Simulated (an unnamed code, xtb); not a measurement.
**Ranking isomers of C3H10SSi**

5 gas-phase structures of C3H10SSi, from a drawn sample of its isomers (lower ones may exist). Each was relaxed with GFN2-xTB; where two conformers were screened, the lower at r2SCAN-D4/def2-SVP is listed:

A. `CC[C@@H]([SiH3])S`, a singlet
B. `[SiH3]CCCS`, a singlet
C. `C[C@@H]([SiH3])CS`, a singlet
D. `CC(C)([SiH3])S`, a singlet
E. `C[C@@H](S)C[SiH3]`, a singlet

Question: Make a reasoned guess at their ranking by r2SCAN-D4/def2-SVP single-point energy.

Answer: Calculated order at r2SCAN-D4/def2-SVP: E (0.0), D (2.1), A (5.8), B (9.0), C (11.5) kJ/mol. Less than 1 kcal/mol parts E and D; D and A; A and B; B and C, so the order within those pairs means little.

Energies above the lowest of each column, in kJ/mol; the last columns are at PBE-D3(BJ)/def2-SVP geometries:

| structure | GFN2-xTB | HF/STO-3G | r2SCAN-D4/def2-SVP | PBE-D3(BJ)/def2-SVP | CCSD(T)/def2-SVP + ΔMP2/def2-TZVPP |
| --- | --- | --- | --- | --- | --- |
| E | 0.0 | 5.8 | 0.0 | 0.0 | 0.2 |
| D | 5.3 | 24.0 | 2.1 | 4.1 | 0.0 |
| A | 6.8 | 13.9 | 5.8 | 4.9 | 5.0 |
| B | 10.4 | 0.0 | 9.0 | 10.6 | 6.9 |
| C | 9.6 | 9.6 | 11.5 | 11.0 | 10.2 |

CCSD(T)/def2-SVP + ΔMP2/def2-TZVPP puts D lowest, with E within 1 kcal/mol; HF/STO-3G picks B. CCSD(T)/def2-SVP + ΔMP2/def2-TZVPP orders those it was run on as D (0.0), E (0.2), A (5.0), B (6.9), C (10.2) kJ/mol. Less than 1 kcal/mol parts D and E; A and B; B and C, so the order within those pairs means little. Flexible structures stand in one conformer each, not always the lowest. ΔMP2 is the change of the MP2 energy from the smaller to the larger basis.

Over these structures GFN2-xTB departs from r2SCAN-D4/def2-SVP by 1.4 kJ/mol on average once a common shift is removed. The r2SCAN-D4/def2-SVP energy: about 7.8 s on a shared host (unnamed code).

Hardware for the timed runs behind this: 2 threads of Intel Xeon at 2.5 GHz (Skylake/Cascade Lake). The machines were shared with other jobs. The unnamed code was a development build.
